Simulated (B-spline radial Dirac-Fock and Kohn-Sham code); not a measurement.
## Photoemission from Rn at Ga Kα (9251.7 eV), detector at θ = 30°, φ = 0°

System: the free radon atom in the configuration [Xe] 4f14 5d10 6s2 6p6. Level of theory: Dirac-Hartree-Slater photoionisation with a Latter tail; cross sections with all multipoles, angular parameters from the dipole term and its interference with E2; an atomic code on a B-spline grid. Thresholds are tabulated edges, those marked * orbital energies of the model. For linearly polarised light dσ/dΩ = σ/(4π) [1 + β P₂(cos θ) + (δ + γ cos²θ) sin θ cos φ], with θ from the polarisation vector and φ the angle between the beam and the projection of the electron momentum on the plane normal to the polarisation. The dipole factor is 1 + βP₂ and the non-dipole term is the rest of the bracket. Open shells are filled statistically over j.

```
subshell  threshold (eV)  σ (kb)     β      γ       δ  dipole factor  non-dipole term  dσ/dΩ (kb/sr)
      3s          4482.0    5.50  1.88   0.14  -0.005          2.175           +0.051          0.974
   3p1/2          4159.0    7.74  1.59   0.06  -0.001          1.993           +0.020           1.24
   3p3/2          3538.0    14.1  1.69   0.10   0.026          2.058           +0.052           2.37
   3d3/2          3022.0    9.67  1.31   0.97   0.142          1.817           +0.436           1.74
   3d5/2          2892.0    12.5  1.20   1.05   0.151          1.751           +0.467           2.21
      4s          1097.0    1.62  1.89  -0.13  -0.005          2.182           -0.050          0.274
   4p1/2           929.0    1.98  1.65   0.25  -0.005          2.030           +0.091          0.334
   4p3/2           768.0    3.42  1.76   0.34   0.023          2.099           +0.138          0.609
   4d3/2           567.0    2.02  1.34   1.19   0.120          1.836           +0.506          0.377
   4d5/2           541.0    2.60  1.19   1.21   0.138          1.742           +0.523          0.468
   4f5/2           238.0   0.300  0.80   1.54   0.374          1.501           +0.765         0.0541
   4f7/2           238.0   0.364  0.77   1.53   0.388          1.480           +0.767         0.0650
      5s           214.0   0.389  1.89  -0.15  -0.005          2.184           -0.060         0.0658
   5p1/2           164.0   0.429  1.65   0.30  -0.005          2.034           +0.110         0.0732
   5p3/2           127.0   0.719  1.77   0.39   0.022          2.105           +0.157          0.129
   5d3/2          55.86*   0.317  1.34   1.23   0.116          1.836           +0.518         0.0595
   5d5/2          51.13*   0.402  1.18   1.24   0.136          1.737           +0.532         0.0725
      6s          25.25*  0.0646  1.89  -0.16  -0.005          2.184           -0.061         0.0109
   6p1/2          13.27*  0.0540  1.66   0.31  -0.006          2.035           +0.114        0.00923
   6p3/2           9.27*  0.0777  1.77   0.40   0.022          2.106           +0.160         0.0140
```

Values without a named source are computed, but for edge energies of neutral atoms, which are taken from tables.
